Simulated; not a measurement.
Results of a calculation; reference values are marked as such.
All-electron atom: the americium ion Am15+ in [Hg] (the NIST ground configuration). Code: a radial shooting solver on a logarithmic mesh with Libxc functionals. Model: scalar-relativistic Kohn-Sham, LDA (Slater exchange, VWN5 correlation), spin-polarised, spherical densities, finite nucleus; Fermi nuclear charge, rms radius 5.9048 fm.

Normalised radial functions P(r) = r R(r), r in bohr:

r,5d,6s
0.002148,0.0003,0.1394
0.002481,0.0004,0.1481
0.002842,0.0005,0.1556
0.003283,0.0008,0.1625
0.003761,0.0011,0.1675
0.004343,0.0016,0.1707
0.004976,0.0023,0.1710
0.005747,0.0033,0.1676
0.006584,0.0047,0.1602
0.007604,0.0068,0.1469
0.008711,0.0096,0.1284
0.01006,0.0137,0.1019
0.01153,0.0192,0.0698
0.01331,0.0273,0.0284
0.01525,0.0378,-0.0171
0.01761,0.0529,-0.0702
0.02018,0.0720,-0.1223
0.0233,0.0985,-0.1752
0.0267,0.1308,-0.2176
0.03083,0.1738,-0.2473
0.03533,0.2231,-0.2540
0.0408,0.2843,-0.2314
0.04674,0.3485,-0.1777
0.05398,0.4188,-0.0867
0.06185,0.4801,0.0250
0.07142,0.5286,0.1551
0.08183,0.5457,0.2669
0.0945,0.5175,0.3438
0.1083,0.4343,0.3507
0.125,0.2784,0.2698
0.1433,0.0711,0.1122
0.1654,-0.1912,-0.1107
0.1895,-0.4429,-0.3205
0.2189,-0.6599,-0.4691
0.2508,-0.7643,-0.4792
0.2896,-0.7217,-0.3222
0.3318,-0.5197,-0.0400
0.3832,-0.1548,0.3156
0.4391,0.2771,0.5921
0.5071,0.7387,0.7039
0.5809,1.0920,0.5759
0.6709,1.3059,0.2088
0.7686,1.3294,-0.2642
0.8877,1.1852,-0.7499
1.017,0.9445,-1.0634
1.175,0.6535,-1.1615
1.346,0.4057,-1.0414
1.554,0.2105,-0.7729
1.78,0.0965,-0.4909
2.056,0.0348,-0.2503
2.356,0.0108,-0.1086
2.721,0.0024,-0.0355
3.117,0.0005,-0.0097
3.6,0.0001,-0.0018

5d: eigenvalue -371.39 eV, 2 radial nodes at r = 0.149, 0.403 bohr, <r> = 0.782 bohr, 90 % of the charge inside 1.12 bohr. 6s: eigenvalue -281.06 eV, 5 radial nodes at r = 0.0145, 0.0601, 0.154, 0.337, 0.714 bohr, <r> = 1.18 bohr, 90 % of the charge inside 1.63 bohr.

Time and hardware: the calculation behind this took 0.27 s of wall time on one thread (processor not recorded).
